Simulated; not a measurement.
Neutral neptunium, 93 electrons, occupied as [Rn] 5f4 6d1 7s2. Calculated with a radial shooting solver on a logarithmic mesh with Libxc functionals: scalar-relativistic Kohn-Sham, LDA (Slater exchange, VWN5 correlation), spin-polarised, spherical densities, finite nucleus; open shells are filled with parallel spins first (spin-orbit coupling, left out, can overturn this in heavy ions); Fermi nuclear charge, rms radius 5.7436 fm. Some entries of the table are withheld. Estimate them.

orbital,occ.,eigenvalue (hartree),<r> (bohr),r(max) (bohr)
1s down,1,-4370.852,0.01345,0.007980
1s up,1,-4370.852,0.01345,0.007980
2s up,1,-820.8139,0.05644,0.04755
2s down,1,-820.8128,0.05643,0.04755
2p up,3,-680.1724,0.05270,0.04072
2p down,3,-680.1714,0.05270,0.04072
3s up,1,-208.0204,0.1456,0.1347
3s down,1,-208.0068,0.1456,0.1347
3p up,3,-169.0636,0.1500,0.1376
3p down,3,-169.0496,0.1500,0.1376
3d up,5,-135.6440,0.1365,0.1125
3d down,5,-135.6326,0.1365,0.1125
4s up,1,-53.34824,0.3150,0.2996
4s down,1,-53.33778,0.3150,0.2996
4p up,3,-40.61729,0.3397,0.3206
4p down,3,-40.60760,0.3397,0.3207
4d up,5,-27.95238,0.3522,0.3236
4d down,5,-27.94177,0.3522,0.3236
4f up,7,-14.59118,0.3474,0.2801
4f down,7,-14.57642,0.3473,0.2801
5s up,1,-11.97418,0.6531,0.6205
5s down,1,-11.92642,0.6522,0.6200
5p up,3,-8.00481,0.7359,0.6901
5p down,3,-7.94409,0.7345,0.6892
5d up,5,-3.87177,0.8626,0.7797
5d down,5,-3.79774,0.8606,0.7780
6s up,1,-1.86964,1.434,1.315
6s down,1,-1.78857,1.439,1.316
6p up,3,(1),1.775,(2)
6p down,3,(3),1.793,(4)
5f up,4,-0.19079,1.399,1.021
7s up,1,(5),3.908,3.351
7s down,1,(6),4.081,3.461
5f down,0,-0.11253,1.442,1.019
6d up,1,-0.10224,3.130,2.341
6d down,0,-0.06720,3.439,2.432

Answer. 
(1) 6p up eigenvalue (hartree): -0.91205
(2) 6p up r(max) (bohr): 1.573
(3) 6p down eigenvalue (hartree): -0.84361
(4) 6p down r(max) (bohr): 1.580
(5) 7s up eigenvalue (hartree): -0.17268
(6) 7s down eigenvalue (hartree): -0.14980

Time and hardware: the run behind this needed 3.9 s (wall time) on one thread (processor not recorded).
